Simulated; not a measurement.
The numbers below are computed, except where a source is named.
All-electron atom: neutral krypton in [Ar] 3d8 4s2 4p6 5p2 (not the ground configuration). Level of theory: Dirac Kohn-Sham, RPBE, spin-unpolarised, spherical densities, finite nucleus; open shells fill j = l - 1/2 first; Fermi nuclear charge, rms radius 4.1884 fm (a radial shooting solver on a logarithmic mesh with Libxc functionals).

Unscreened Slater integrals over Kohn-Sham orbitals (eV). Large and small components are both included. Empty in this configuration: 5s1/2.

F0(5p1/2,5p1/2): 4.4234
F0(5p1/2,4p3/2): 5.6590
G2(5p1/2,4p3/2): 0.23928
F0(5p1/2,4p1/2): 5.6655
G0(5p1/2,4p1/2): 0.19040
F0(5p1/2,4s1/2): 5.7057
G1(5p1/2,4s1/2): 0.27364
F0(5p1/2,5s1/2): 4.8930
G1(5p1/2,5s1/2): 3.0872
F0(4p3/2,4p3/2): 15.177
F2(4p3/2,4p3/2): 7.9907
F0(4p3/2,4p1/2): 15.311
G2(4p3/2,4p1/2): 8.0536
F0(4p3/2,4s1/2): 16.144
G1(4p3/2,4s1/2): 10.848
F0(4p3/2,5s1/2): 7.1233
G1(4p3/2,5s1/2): 0.46485
F0(4p1/2,4p1/2): 15.450
F0(4p1/2,4s1/2): 16.311
G1(4p1/2,4s1/2): 11.048
F0(4p1/2,5s1/2): 7.1352
G1(4p1/2,5s1/2): 0.44572
F0(4s1/2,4s1/2): 17.350
F0(4s1/2,5s1/2): 7.2076
G0(4s1/2,5s1/2): 0.27712
F0(5s1/2,5s1/2): 5.6318

Time and hardware: the run behind this took 0.17 s (wall time) on one thread (processor not recorded).
